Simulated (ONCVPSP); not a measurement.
**Building the ONCV potential for Tb (Z = 65) (Wu-Cohen, scalar-relativistic).**

Input for ONCVPSP 4.0.1:

```
# ATOM AND REFERENCE CONFIGURATION
# atsym  z   nc   nv     iexc    psfile
  Tb 65.00    9    5  -118130      upf
#
#   n    l    f
    1    0    2.00
    2    0    2.00
    2    1    6.00
    3    0    2.00
    3    1    6.00
    3    2   10.00
    4    0    2.00
    4    1    6.00
    4    2   10.00
    4    3    8.50
    5    0    2.00
    5    1    6.00
    5    2    0.50
    6    0    2.00
#
# PSEUDOPOTENTIAL AND OPTIMIZATION
# lmax
    3
#
#   l,   rc,      ep,       ncon, nbas, qcut
    0    2.25    0.00    4    7    6.30
    1    2.60    0.00    4    7    6.40
    2    2.30    0.00    4    7    4.20
    3    0.75    0.00    3    8   22.40
#
# LOCAL POTENTIAL
# lloc, lpopt,  rc(5),   dvloc0
    4    4    0.60    2.00
#
# VANDERBILT-KLEINMAN-BYLANDER PROJECTORs
# l, nproj, debl
    0    2    0.90
    1    2    1.80
    2    1    2.60
    3    2    3.80
#
# MODEL CORE CHARGE
# icmod, fcfact, rcfact
    1    0.75    0.00
#
# LOG DERIVATIVE ANALYSIS
# epsh1, epsh2, depsh
   -3.00    5.00    0.02
#
# OUTPUT GRID
# rlmax, drl
    6.00    0.01
#
# TEST CONFIGURATIONS
# ncnf
    4
# nvcnf
#   n    l    f
    5
    4    3    9.00
    5    0    2.00
    5    1    6.00
    5    2    0.00
    6    0    2.00
#
    5
    4    3    9.00
    5    0    2.00
    5    1    6.00
    5    2    0.00
    6    0    1.00
#
    5
    4    3    9.00
    5    0    2.00
    5    1    6.00
    5    2    0.00
    6    0    0.00
#
    5
    4    3    8.00
    5    0    2.00
    5    1    6.00
    5    2    0.00
    6    0    0.00
#
```

Command:

```bash
oncvpsp.x < Tb.dat > Tb.out
```

Output (shortened: citation, most of the input echo, consistency checks and plot data are left out):

```
[... start of the log left out ...]
   2   1       -0.970044       -0.969589     32.88

       2                       -1.278758     34.49  WARNING - GHOST(-)
   3   2       -0.069691       -0.060963     34.49

   4   3       -0.217307       -0.164658    684.26

 Testing for highly-localized positive-energy ghosts
       l    <radius>/rc     E Basis Diag.   E Cutoff

Test configuration 0

   n   l     f        eae           eps        diff
   1   0  2.0000-1905.82464002
   2   0  2.0000 -316.02227068
   2   1  6.0000 -280.84893273
   3   0  2.0000  -70.19340907
   3   1  6.0000  -59.34700858
   3   2 10.0000  -45.20660281
   4   0  2.0000  -13.99847281
   4   1  6.0000  -10.42508192
   4   2 10.0000   -5.52009574
   4   3  8.5000   -0.21754152   -0.21730729    2.34D-04
   5   0  2.0000   -1.81586501   -1.81586391    1.09D-06
   5   1  6.0000   -0.97004488   -0.97004445    4.22D-07
   5   2  0.5000   -0.06969165   -0.06969083    8.18D-07
   6   0  2.0000   -0.14739404   -0.14739293    1.11D-06

    Total energies and differences
      AE_ref= -1.17079105D+04  AE_tst= -1.17079105D+04  dif=  0.00D+00
      PS_ref= -1.30969503D+02  PS_tst= -1.30969503D+02  dif=  1.31D-12
      PSP excitation error= -1.31D-12

Test configuration 1

sratom123: lschfb convergence ERROR n,l,iter=   4   3   4
```

The run stopped because the all-electron bound-state solver failed for one shell.

The run took about 2.1 s on one core of a shared server CPU.
